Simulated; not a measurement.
Gas-phase electronic energies from the program, PBE0-D4/def2-TZVP geometries. CCSD(T)/CBS is the MP2 limit (def2-TZVPP, def2-QZVPP) plus CCSD(T) − MP2 in def2-TZVPP, frozen cores. This one scheme is used for every species. DFT in def2-TZVPP. Each species was taken in one conformer, which may not be the lowest.

Reaction (hydrogenolysis of a C–Si bond): `C=COC[SiH3]` + H₂ → `C=COC` + SiH₄

Is it downhill or uphill in electronic energy at CCSD(T)/CBS, and by how much? (An estimate is asked.)

The calculation gave: Downhill: ΔE = -37.8 kJ/mol.

What do these levels give: B97M-V, BHLYP-D4, r2SCAN, r2SCAN0, BHLYP, CAM-B3LYP, LC-ωPBE, CCSD/def2-SVP, HF/def2-TZVPP, MP2/def2-TZVPP, SCS-MP2/def2-QZVPP, MP2/CBS(def2)? (Estimate.)

The calculation gave: B97M-V -45.0, BHLYP-D4 -45.3, r2SCAN -39.4, r2SCAN0 -42.9, BHLYP -53.2, CAM-B3LYP -48.5, LC-ωPBE -44.3, CCSD/def2-SVP -54.5, HF/def2-TZVPP -64.3, MP2/def2-TZVPP -36.7, SCS-MP2/def2-QZVPP -40.4, MP2/CBS(def2) -33.1 kJ/mol.

Largest T1 diagnostic among the species: 0.013.

Leaving LDA and LC-ωPBE aside and taking each functional with its dispersion term where it has one, the values, not all of them listed here, spread over 14.0 kJ/mol, from BHLYP-D4 to revPBE-D4. LDA lies +5.4 kJ/mol from PBE without D4. At CCSD(T), def2-SVP lies −13.3 kJ/mol from the extrapolated value and def2-TZVPP −3.6 kJ/mol. From r2SCAN to r2SCAN0 (25 % exact exchange), in def2-TZVPP and without D4, ΔE moves by −3.6 kJ/mol.

Wall-clock times of runs on species here (2 to 13 atoms): PBE-D4/def2-TZVPP single point (4 runs), 0.1 to 3.2 s each; PBE0-D4/def2-TZVP vibrational analysis (4 runs), 0.15 s to 2.9 min each. They ran on 2 to 4 threads of Arm Neoverse V2 (where recorded). Some hosts were shared with other jobs. The program was a development build.
